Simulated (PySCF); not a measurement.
Isomers of C3H5F3O, one conformer each; single-point electronic energies without zero-point terms and without any empirical dispersion term.

Computed with PySCF at wB97X-D/pcSseg-2, non-relativistic, each on one gas-phase PBE0-D3(BJ)/def2-TZVP geometry that isn't relaxed in the solvent. The solvent is an IEF-PCM continuum (cavity from Bondi-type radii × 1.2). Specific hydrogen bonds and non-electrostatic terms are outside this model.

```json
{"isomer": "CF3CH(OH)CH3 (`C[C@H](O)C(F)(F)F`)", "relative energy, gas (kJ/mol)": "0.0", "dipole (D)": "1.67"}
{"isomer": "CF3(CH2)2OH (`OCCC(F)(F)F`)", "relative energy, gas (kJ/mol)": "8.3", "dipole (D)": "1.96"}
{"isomer": "MeOCH2CF3 (`COCC(F)(F)F`)", "relative energy, gas (kJ/mol)": "59.9", "dipole (D)": "2.21"}
```

Q: How do the relative energies look in chloroform (ε = 4.711)?

A: 
| isomer | relative energy, solvent (kJ/mol) | E(solvent) − E(gas) (kJ/mol) | dipole in solvent (D) |
| --- | --- | --- | --- |
| CF3CH(OH)CH3 (`C[C@H](O)C(F)(F)F`) | 0.0 | -15.3 | 1.96 |
| CF3(CH2)2OH (`OCCC(F)(F)F`) | 3.8 | -19.8 | 2.29 |
| MeOCH2CF3 (`COCC(F)(F)F`) | 62.6 | -12.6 | 2.56 |

The order is unchanged. Conformers: `[CH3:1][C@H:2]([OH:3])[C:4]([F:5])([F:6])[F:7]` with C1–C2–O3–H 179°; `[OH:1][CH2:2][CH2:3][C:4]([F:5])([F:6])[F:7]` with H–O1–C2–C3 -70°, O1–C2–C3–C4 -178°; `[CH3:1][O:2][CH2:3][C:4]([F:5])([F:6])[F:7]` with C1–O2–C3–C4 -83°. CF3(CH2)2OH (`OCCC(F)(F)F`) gains most from the continuum, while MeOCH2CF3 (`COCC(F)(F)F`) has the largest gas-phase dipole. The gains span 7.2 kJ/mol, the gas-phase energies 59.9 kJ/mol.

Cost: 6 timed runs behind this (wB97X-D/pcSseg-2 NMR shielding; inputs of 12 atoms) took 50 to 59 s of wall time each (median 56 s), on one thread of various AMD EPYC and Arm Neoverse processors. The hosts were shared, so the times are rough.
